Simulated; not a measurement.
Molecular dynamics of BH3O2SSi

Input:

```yaml
crystal:
  periodic: [false, false, false]
  atoms:
    - { symbol: S, position_ang: [-0.755978, 2.227508, 0.988984] }
    - { symbol: B, position_ang: [-0.242999, 0.626018, 0.391834] }
    - { symbol: O, position_ang: [0.235559, 0.324299, -0.927227] }
    - { symbol: Si, position_ang: [0.374706, -1.329576, -0.309545] }
    - { symbol: O, position_ang: [-0.24501, -0.578902, 1.168349] }
    - { symbol: H, position_ang: [-0.501849, 2.84753, -0.20621] }
    - { symbol: H, position_ang: [1.736315, -1.859932, -0.225777] }
    - { symbol: H, position_ang: [-0.508544, -2.314146, -0.936208] }
basis:
  gaussian: { orbitals: STO-3G }
hamiltonian:
  xc: pbe
  dispersion: d4
md:
  timestep: 0.5
  n_steps: 600
  ensemble: nvt_langevin
  temperature: 700.0
  initial_velocities: maxwell_boltzmann
  seed: 540831
  friction: 0.02
scf:
  lower_state_search: "off"
```

Command:

```bash
$ dft run input.yaml --threads 1 --pin off --max-ram 2048MiB --backend cpu --events-out ev --progress --plain --runs-dir out
```

It starts from a relaxed structure.

Output, in part (step lines, the closing report, with atoms numbered from 0):

```
md step     0: t =     0.00 fs  T =   612.5 K  F+E_penalty+E_count = -23245.26716156 eV  E_kin = 0.633374 eV  (14 SCF iters)
[... lines left out ...]
Total energy: -23244.86564487 eV, -854.2330565131 hartree
Atom 0 at    -0.494722     1.523732     0.813170 Å, force     0.663557    -0.805946    -0.409141 eV/Å
Atom 1 at    -0.126648    -0.176942     0.285297 Å, force     0.338071     1.913559    -1.087146 eV/Å
Atom 2 at     0.571206    -0.655329    -0.872959 Å, force     0.792252     0.438640    -0.940098 eV/Å
Atom 3 at    -0.050103    -2.267953    -0.457497 Å, force    -2.211130     1.704960    -0.614881 eV/Å
Atom 4 at    -0.631543    -1.264337     0.905118 Å, force    -1.599956    -3.070990     1.966844 eV/Å
Atom 5 at     0.535273     1.967673     0.032963 Å, force    -0.033167     0.414402    -0.066892 eV/Å
Atom 6 at     0.842905    -3.325761    -0.166317 Å, force     0.842837    -0.923681     0.263343 eV/Å
Atom 7 at    -1.199450    -2.726084    -1.369515 Å, force     1.207536     0.329055     0.887970 eV/Å
Dipole moment:     0.137412    -0.451226    -0.236338 e Å
```

The steps, from the saved trajectory:

```tsv
time (fs)	T (K)	potential energy less start (eV)
0	612	0.000
10	297	0.541
20	514	0.310
30	526	0.313
40	544	0.149
50	305	0.621
60	407	0.567
70	793	0.395
80	791	0.604
90	507	0.698
100	875	0.393
110	619	0.615
120	612	0.411
130	865	0.536
140	904	0.466
150	558	0.589
160	399	0.747
170	653	0.567
180	825	0.343
190	628	0.484
200	647	0.664
210	655	0.413
220	456	0.484
230	672	0.411
240	487	0.483
250	432	0.479
260	750	0.335
270	436	0.535
280	660	0.221
290	500	0.253
300	424	0.402
```

All steps were run. The mean temperature of the second half is 16 % below the set value. A run of 0.3 ps of so small a system gives no equilibrium averages. Limits of this set-up: minimal basis.

The same pairs are bonded in the first frame and the last. Pairs count as bonded within 1.25 times the sum of covalent radii (0.12 Å more for H–H).

Last frame:

```xyz
8
Properties=species:S:1:pos:R:3
S -0.495 1.524 0.813
B -0.127 -0.177 0.285
O 0.571 -0.655 -0.873
Si -0.050 -2.268 -0.458
O -0.631 -1.264 0.905
H 0.535 1.968 0.033
H 0.843 -3.326 -0.166
H -1.199 -2.726 -1.369
```

The run took 4.7 min on 1 thread of AMD EPYC 9R45 96-Core Processor (Zen 5), on a shared host, peak memory 0.093 GiB.
